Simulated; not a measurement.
Kinetic energies: the exact non-interacting value of the Kohn-Sham orbitals and orbital-free approximations, as 100 (|E| - |E exact|)/|E exact|, negative where the magnitude is too small. Species: Ru3+ [Kr] 4d5; C3+ [He] 2s1; Eu+ [Xe] 4f7 6s1; P4+ [Ne] 3s1. Calculated with a radial shooting solver on a logarithmic mesh with Libxc functionals: non-relativistic Kohn-Sham, exchange-only PBE, spin-polarised, spherical densities, point nucleus. Every spin shell is full or empty, so the densities are truly spherical. Functionals are evaluated on that one density, not self-consistently.

exact (hartree): Ru3+ 4439.15; C3+ 34.6737; Eu+ 10422.8; P4+ 336.600
Thomas-Fermi: Ru3+ -5.49; C3+ -9.96; Eu+ -5.02; P4+ -7.41
von Weizsacker: Ru3+ -56.60; C3+ -5.50; Eu+ -61.50; P4+ -37.10
TF + vW: Ru3+ +37.91; C3+ +84.54; Eu+ +33.48; P4+ +55.49
TF + vW/5: Ru3+ +3.19; C3+ +8.94; Eu+ +2.68; P4+ +5.17
LC94: Ru3+ +0.08; C3+ +0.35; Eu+ -0.01; P4+ +0.24
APBEK: Ru3+ +0.14; C3+ +0.31; Eu+ +0.03; P4+ +0.36
Perdew 92: Ru3+ -0.66; C3+ +0.56; Eu+ -0.73; P4+ -0.40
LKT: Ru3+ +20.21; C3+ +55.84; Eu+ +17.48; P4+ +32.17
Ernzerhof: Ru3+ -0.37; C3+ +3.32; Eu+ -0.50; P4+ +0.33

Timing: 4 timed runs behind this needed 0.06 to 0.24 s of wall time each, on one thread (processor not recorded).
